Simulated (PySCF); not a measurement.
[Rh(NCH)4]2+: Rh(II) (d7), charge +2. The structure is a PBE0-D3(BJ)/def2-SVP, IEF-PCM water geometry optimised for multiplicity 2; coordination square planar, point group D4h, metal–donor distances 1.98 Å.

The d shell alone is too small an active space for [Rh(NCH)4]2+ (an active orbital has only 0.62 squared overlap with the free ion's shell): its levels, fitted parameters, g values and moments show what this model gives and aren't sound predictions.

```
13

Rh    0.0000    0.0000    0.0000
N     1.9817    0.0000    0.0000
C     3.1276    0.0000    0.0000
H     4.2163    0.0000    0.0000
N    -1.9817    0.0000    0.0000
C    -3.1276    0.0000    0.0000
H    -4.2163    0.0000    0.0000
N     0.0000    1.9817    0.0000
C     0.0000    3.1276    0.0000
H     0.0000    4.2163    0.0000
N     0.0000   -1.9817    0.0000
C     0.0000   -3.1276    0.0000
H     0.0000   -4.2163    0.0000
```

Method (PySCF 2.14, density fitting): CASSCF(7,5) with orbitals averaged over all microstates of the shell, strongly contracted NEVPT2 on the averaged canonical orbitals; basis x2c-TZVPall on the metal, x2c-SVPall elsewhere; spin-free X2C; IEF-PCM water; spin-orbit coupling by state interaction with the mean-field operator over all roots.

**Question.** Which term lies lowest, and with what spin?

**Answer.** 2A1g (S = 1/2, orbital degeneracy 1), orbital occupations from the lowest 2.0 2.0 2.0 1.0 0.0, by NEVPT2.

**Question.** Where do the spin-allowed transitions within the shell lie?

**Answer.** By NEVPT2, the lowest six: 2Eg at 5632 cm⁻¹; 2B2g at 13254 cm⁻¹ (754 nm); 2A2g at 34715 cm⁻¹ (288 nm); 2B1g at 36801 cm⁻¹ (272 nm); 2A2g at 36964 cm⁻¹ (271 nm); 2Eg at 37460 cm⁻¹ (267 nm). All are electric-dipole forbidden at this geometry.

**Question.** Which is the lowest state of another spin?

**Answer.** 4Eg at 25165 cm⁻¹ by NEVPT2; CASSCF alone puts it at 19051 cm⁻¹ above the same ground state.

**Question.** What ligand-field parameters describe the result?

**Answer.** At CASSCF level (the NEVPT2 levels don't fit a ligand-field model well): orbital energies 0, 0, 2126, 2419, 35694 cm⁻¹; B = 771 cm⁻¹; C = 3171 cm⁻¹; B over its free-ion value at the same level 0.852; the fit misses the states by 570 cm⁻¹ rms, so splittings below that are unsure; ζ = 1171 cm⁻¹ (free ion 1263).

**Question.** What are the magnetic parameters?

**Answer.** The ground doublet has g = 1.921, 2.863, 2.863. μeff is 2.34 μB at 300 K and 2.24 μB at 10 K; the spin-only value is 1.73 μB.

Gaps between spin states lean to high spin in this active space.

The job took 37 s on one thread of Arm Neoverse V1 (shared host), with 195 basis functions and a peak of 0.82 GiB, launched as `OMP_NUM_THREADS=1 python lf_run.py task.json out`.
